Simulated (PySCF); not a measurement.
Trends in electronic spectra. Computed with TDDFT CAM-B3LYP/def2-SVPD, vertical, gas phase, core orbitals frozen in the response in PySCF. Geometries: PBE0-D3(BJ)/def2-SVP; one conformer of each isolated species. Triplets are in the Tamm–Dancoff approximation. Relativistic effects are left out although some hold elements past zinc.

Question: Rank by computed HOMO–LUMO gap, lowest first.
A. `FCC1=NC1`
B. `C=N/C=C\F`
C. `CC[C@@H]1C[CH2][Ge@@H]1[CH3]`
D. `N#CCCF`
E. `FC[C@H]1C=N1`
F. `C[CH2][GeH]1[CH2]CC[CH2]1`

Answer: B (8.23 eV), C (9.70 eV), E (9.89 eV), A (10.03 eV), F (10.19 eV), D (12.10 eV).

```
                      SMILES  gap (eV)  T1 (eV)  HOMO (eV)  f (S1)  α (au)  first f ≥ 0.01 (nm)    S1 mainly
                   C=N/C=C\F      8.23     3.21      -8.50   0.001    51.1                  216  H-1→L (98%)
CC[C@@H]1C[CH2][Ge@@H]1[CH3]      9.70     6.34      -8.49   0.017   101.3                  179    H→L (38%)
                FC[C@H]1C=N1      9.89     4.49      -9.70   0.000    40.7                  177    H→L (98%)
                    FCC1=NC1     10.03     4.58      -9.56   0.001    41.6                  178    H→L (95%)
   C[CH2][GeH]1[CH2]CC[CH2]1     10.19     7.18      -8.90   0.013   100.3                  168    H→L (75%)
                      N#CCCF     12.10     6.28     -11.17   0.000    41.2                  138  H→L+1 (55%)
```

H and L stand for HOMO and LUMO.

Run times: 6 timed runs behind this (TDDFT CAM-B3LYP/def2-SVPD; inputs of 9 to 21 atoms) needed 35 s to 14 min of wall time each (median 44 s), on one thread of Arm Neoverse N1 or Arm Neoverse V2 (where recorded). Some hosts were shared with other jobs, which can slow a run.
